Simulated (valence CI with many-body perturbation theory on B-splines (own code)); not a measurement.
**Bh⁴²⁺ in brief**

Method: valence CI with perturbative core correlation (CI+MBPT): five valence electrons over a frozen Dirac-Fock core [Kr] 4d10 4f14, a basis of 9 s, 9 p, 8 d, 6 f, 3 g, 1 h functions for each j, with the one-electron correlation potential Σ1, the two-electron term Σ2, the three-electron term Σ3, Breit, model QED; selected CI, second order for the rest (own B-spline code, finite nucleus).

The last digits are not significant, and no measured levels were compared; by estimate large intervals hold to a few tenths of a per cent, small ones and those within an open d or f shell to about a per cent. The list stops below the first excitations out of the core. The start configuration was taken from a lighter ion of the sequence.

Levels are named by their leading jj configuration (3d3/2^4 stands for four electrons in 3d with j = 3/2), which in mixed levels can hold well under half, so a name can repeat and another be missing.

Rates and lifetimes use the calculated energies. Strong lines usually hold to 10 to 20 %, long lifetimes can be off by a factor of two.

Q: What is the ground level?

A: (5s^2 5p1/2^2 5p3/2) J=3/2, composition 49 % 5s2.5p3 2P° + 27 % 5s2.5p3 2D° + 24 % 5s2.5p3 4S°, g = 1.341.

Q: Where does the other parity begin?

A: At (5s^2 5p1/2^2 5d3/2) J=3/2, 153.02 eV.

Q: Name the longest-lived excited levels whose lifetime is computed, and their main decay.

A: (5s^2 5p1/2 5p3/2^2) J=5/2 at 194.54 eV lives 32.3 ns, mostly by E2 to (5s^2 5p1/2^2 5p3/2) J=3/2; (5s^2 5p1/2 5p3/2^2) J=1/2 at 200.19 eV lives 20.6 ns, mostly by M1 to (5s^2 5p1/2^2 5p3/2) J=3/2; (5s^2 5p1/2 5p3/2^2) J=3/2 at 190.40 eV lives 15.6 ns, mostly by M1 to (5s^2 5p1/2^2 5p3/2) J=3/2.

Q: How well does LS coupling describe the low levels?

A: Among the lowest 9 levels the leading LS term, summed over configurations, holds 63 % on average. For single configurations the figures are 62 % in LS and 98 % in jj coupling. Terms mix most in the J = 5/2 level at 192.41 eV, where the leading one holds 35 %.

Q: What is the ionisation energy?

A: 1645.5 eV.

The run behind this took 1.9 min of wall time on one thread of Arm Neoverse V2. The host was shared with other jobs, which can slow a run.
